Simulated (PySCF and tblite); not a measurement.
The numbers below are computed, except where a source is named.
C₇H₇NO, numbered as in [N:1]#[C:2][CH2:3][C:4]1=[CH:5][CH2:6][CH:7]=[CH:8][O:9]1.

Search: ETKDG and KDG, MMFF94s, GFN2-xTB, 60 starts; geometries at GFN2-xTB. Energies: B3LYP-D3(BJ)/def2-SVP (IEF-PCM, acetonitrile), with GFN2-xTB thermal terms (modes under about 50 cm⁻¹ blended into free rotors). Symmetry numbers and mirror images are counted. Conformers within 2 kcal/mol (GFN2-xTB free energy) were kept, 9 at most. GIAO shieldings: B97-2/pcSseg-1 (IEF-PCM, acetonitrile). Shifts are against TMS (¹H), TMS (¹³C) at the same level. Programs: PySCF with density fitting and tblite.

Torsions listed: C2–C3–C4–O9. The 6-ring runs over atoms 4–5–6–7–8–9. Of a mirror pair one member is shown.

```
conformer              shape   symmetry  E(GFN2) kcal/mol  E(DFT) kcal/mol
        1  6-ring flat; 180°         Cs              0.00             0.00
        2   6-ring flat; 95°  C1 (pair)              0.05             1.43
```

How much do the weights at 298.15 K and the averaged shift of C5 depend on how the conformers are weighted?


```json
{"weighting": "DFT energy with thermal terms, symmetry and mirror images (full scheme)", "1 (%)": "91", "2 (%)": "9", "δ (ppm)": "104.9", "rms dipole (D)": "4.15"}
{"weighting": "DFT energy with symmetry and mirror images", "1 (%)": "85", "2 (%)": "15", "δ (ppm)": "105.2", "rms dipole (D)": "4.21"}
{"weighting": "bare DFT energy", "1 (%)": "92", "2 (%)": "8", "δ (ppm)": "104.9", "rms dipole (D)": "4.15"}
{"weighting": "GFN2-xTB energy with symmetry and mirror images", "1 (%)": "35", "2 (%)": "65", "δ (ppm)": "107.5", "rms dipole (D)": "4.60"}
{"weighting": "GFN2-xTB free energy", "1 (%)": "51", "2 (%)": "49", "δ (ppm)": "106.8", "rms dipole (D)": "4.49"}
{"weighting": "leading conformer alone", "1 (%)": "100", "2 (%)": "0", "δ (ppm)": "104.5", "rms dipole (D)": "4.08"}
{"weighting": "equal weights", "1 (%)": "50", "2 (%)": "50", "δ (ppm)": "106.8", "rms dipole (D)": "4.49"}
{"weighting": "full scheme, search stopped after three starts", "1 (%)": "0", "2 (%)": "100", "δ (ppm)": "109.1", "rms dipole (D)": "4.87"}
```

The largest departure from the full scheme, 4.1 ppm, comes with: full scheme, search stopped after three starts.

Timing: the run behind this (16 atoms in its input) took 2.9 min of wall time on one thread of AMD EPYC. The host was shared, so the time is rough.
